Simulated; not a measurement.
Start from `[CH3][GeH2][AlH][Cl]` and change one atom or group to get `[CH3][AlH][GeH2][CH3]`.

PBE0-D4/def2-TZVP geometries, multiplicity 1. Each molecule was computed in one conformer, which needn't be the lowest.

Scalar relativity is left out up to krypton.

```csv
property,`[CH3][GeH2][AlH][Cl]`
size of the dipole moment (ωB97M-V/def2-TZVPP) / D,1.05
HOMO energy (ωB97M-V/def2-TZVPP) / eV,-9.49
HOMO energy (B3LYP/def2-TZVPP) / eV,-7.30
LUMO energy (PBE0/def2-TZVPP) / eV,-1.83
size of the dipole moment (B3LYP/def2-TZVPP) / D,1.08
LUMO energy (PBE/def2-TZVPP) / eV,-2.56
```

(1) Give the same properties after the change, and the shifts. (An estimate is asked.)

## Answers

(1) Computed: 
| property | `[CH3][AlH][GeH2][CH3]` | shift |
| --- | --- | --- |
| size of the dipole moment (ωB97M-V/def2-TZVPP) / D | 1.33 | 0.28 |
| HOMO energy (ωB97M-V/def2-TZVPP) / eV | -9.06 | 0.43 |
| HOMO energy (B3LYP/def2-TZVPP) / eV | -6.86 | 0.44 |
| LUMO energy (PBE0/def2-TZVPP) / eV | -1.57 | 0.26 |
| size of the dipole moment (B3LYP/def2-TZVPP) / D | 1.33 | 0.25 |
| LUMO energy (PBE/def2-TZVPP) / eV | -2.32 | 0.24 |

With PBE0 the HOMO rises by 0.45 eV and the LUMO rises by 0.26 eV, so the gap narrows by about 0.19 eV. PBE moves the HOMO by 0.41 eV and ωB97M-V by 0.43 eV. Dipoles are sizes alone; their direction can turn.

B3LYP here is the variant with VWN-RPA as its local correlation; programs differ in this.

Positive LUMOs are unbound, so they and the gaps depend on the basis.

Wall-clock times of runs on species here (10 to 13 atoms): PBE0-D4/def2-TZVPP single point (2 runs), 3.9 to 4.2 s each; wB97M-V/def2-TZVPP single point (2 runs), 13 to 15 s each; PBE0-D4/def2-TZVP relaxation (2 runs), 29 to 30 s each. They ran on 4 threads of Arm Neoverse V1 or Intel Xeon Platinum 8259CL. The hosts were shared, so the times are rough. The program was a development build.
